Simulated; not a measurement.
Values are calculated unless marked as measured or tabulated.
Effect of the nuclear size on the californium ion Cf3+, [Rn] 5f9. Code: a radial shooting solver on a logarithmic mesh with Libxc functionals. Model: Dirac Kohn-Sham, LDA (Slater exchange, Perdew-Wang correlation), spin-unpolarised, spherical densities, finite nucleus; open shells are shared between the two j in proportion to 2j + 1; Fermi nuclear charge, rms radius 5.84 fm. The rms radius is varied about that value; shifts are against it.

rms radius (fm),total energy shift (eV),density at nucleus (e/bohr^3),1s1/2 shift (meV),2s1/2 shift (meV),5p1/2 shift (meV),6s1/2 shift (meV),6p1/2 shift (meV),5f7/2 shift (meV),7s1/2 (empty) shift (meV)
4.7625,-224,1.17e+07,-84900,-15300,-22.4,-55.3,-3.42,4.45,-9.89
5.4929,-74.3,1.066e+07,-28200,-5080,-7.46,-18.3,-1.14,1.48,-3.28
5.8435,0,1.023e+07,0.000,0.000,0.000,0.000,0.000,0.000,0.000
6.3402,108,9.695e+06,41000,7370,10.9,26.6,1.67,-2.15,4.76
6.5564,156,9.482e+06,59100,10600,15.7,38.4,2.41,-3.10,6.88

Slopes of the eigenvalues against <r^2> in GHz/fm^2, as finite differences over the two radii next to the reference (eigenvalue slopes, not the field-shift constants of lines): 1s1/2 1670000, 2s1/2 300000, 5p1/2 442, 6s1/2 1080, 6p1/2 67.7, 5f7/2 -87.5, 7s1/2 (empty) 194.

Cost: 5 timed runs behind this took 0.23 to 0.24 s of wall time each (median 0.23 s), on one thread (processor not recorded).
